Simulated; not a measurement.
Reactions of C₂H₈BGaO (`C[B]([GaH2])CO`).

Gas-phase electronic energies from the program, PBE0-D4/def2-TZVP geometries. CCSD(T)/CBS adds triple-zeta CCSD(T) − MP2 to the extrapolated MP2 energy (def2 sets, frozen cores). This one scheme is used for every species. Functionals use def2-TZVPP. Elements past krypton have def2 core potentials. For Ga, I, Sb, Te outer-core shells are correlated without core-valence functions, which leaves a few kJ/mol of doubt a bond. Scalar relativity is left out up to krypton. Each species was taken in one conformer, which may not be the lowest. Close contacts that the SMILES don't draw, and that count in the energies: O···Ga 2.33 Å in `C[B]([GaH2])CO`.

| reaction | CCSD/CBS(def2) (kcal/mol) | ωB97M-V (kcal/mol) | B2PLYP (kcal/mol) |
| --- | --- | --- | --- |
| `C[B]([GaH2])CO` + `CNC` → `CN(C)CO` + `C[BH][GaH2]` | 11.2 | 11.9 | 10.9 |
| `C[B]([GaH2])CO` + `[OH][SbH2]` → `[GaH2][O][SbH2]` + `CBCO` | -18.0 | -17.5 | -20.3 |
| `C[B]([GaH2])CO` + HI → `[GaH2][I]` + `CBCO` | -33.5 | -32.7 | -34.6 |
| `C[B]([GaH2])CO` + `N=CO` → `O/C=[N]/[GaH2]` + `CBCO` | -7.8 | -7.5 | -10.3 |
| `C[B]([GaH2])CO` + `BN` → `B[NH][GaH2]` + `CBCO` | -9.5 | -8.4 | -10.4 |
| `C[B]([GaH2])CO` + `CCO` → `CC[O][GaH2]` + `CBCO` | -13.9 | -13.7 | -16.0 |
| `C[B]([GaH2])CO` + `CBCC` → `CB(C)CO` + `CB[CH2][GaH2]` | -17.8 | -17.8 | -18.4 |
| `C[B]([GaH2])CO` + `C[SiH2]F` → `F[SiH2][GaH2]` + `CB(C)CO` | 0.6 | 0.4 | -0.2 |
| `C[B]([GaH2])CO` + `CBN` → `C[B](N)[GaH2]` + `CBCO` | 6.5 | 6.8 | 6.2 |
| `C[B]([GaH2])CO` + `N[SiH2][TeH]` → `C[B]([GaH2])[TeH]` + `N[SiH2]CO` | 4.2 | 5.8 | 3.9 |

Give the CCSD(T)/CBS values in the same order. (Best estimate.)

The calculation gave: 11.4, -17.6, -32.6, -7.5, -9.0, -13.6, -18.0, 1.0, 6.8, 3.3 kcal/mol.

Largest T1 diagnostic: 0.016, for `[GaH2][O][SbH2]`.

Wall times of runs on species here (2 to 14 atoms): PBE0-D4/def2-TZVPP single point (25 runs), 0.35 to 5.5 s each on 2 to 4 threads, plus one NVIDIA H100 GPU for one of the runs; PBE0-D4/def2-TZVP vibrational analysis (23 runs), 3.6 s to 5.3 min each on 2 to 4 threads, plus one NVIDIA H100 GPU for one of the runs. They ran on various AMD EPYC, Arm Neoverse and Intel Xeon processors (where recorded). Some hosts and some GPUs were shared with other jobs. The program was a development build.
